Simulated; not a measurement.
The potassium ion K3+, configuration [Ne] 3s2 3p4 (the NIST ground configuration). All-electron calculation, scalar-relativistic Kohn-Sham, PBEsol, spin-unpolarised, spherical densities, point nucleus. Program: a radial shooting solver on a logarithmic mesh with Libxc functionals.

Unscreened Slater integrals over Kohn-Sham orbitals (hartree).

\begin{tabular}{lr}
integral & value \\ \hline
F0(3p,3p) & 0.69733 \\
F2(3p,3p) & 0.35380 \\
F0(3p,3s) & 0.72167 \\
G1(3p,3s) & 0.48227 \\
F0(3p,2p) & 0.94438 \\
F2(3p,2p) & 0.17928 \\
G0(3p,2p) & 0.071912 \\
G2(3p,2p) & 0.073473 \\
F0(3p,2s) & 0.92963 \\
G1(3p,2s) & 0.055152 \\
F0(3s,3s) & 0.74901 \\
F0(3s,2p) & 0.99296 \\
G1(3s,2p) & 0.080331 \\
F0(3s,2s) & 0.98115 \\
G0(3s,2s) & 0.064264 \\
F0(2p,2p) & 2.6159 \\
F2(2p,2p) & 1.2200 \\
F0(2p,2s) & 2.4475 \\
G1(2p,2s) & 1.4367 \\
F0(2s,2s) & 2.3367 \\
\end{tabular}

Derived for the open shells (J is the average intra-shell exchange parameter used in DFT+U). 3p: J = F2/5 = 0.07076 hartree; in LS coupling 1D lies 6 F2/25 = 0.08491 hartree above 3P.

Cost: the run behind this needed 0.08 s of wall time on one thread (processor not recorded).
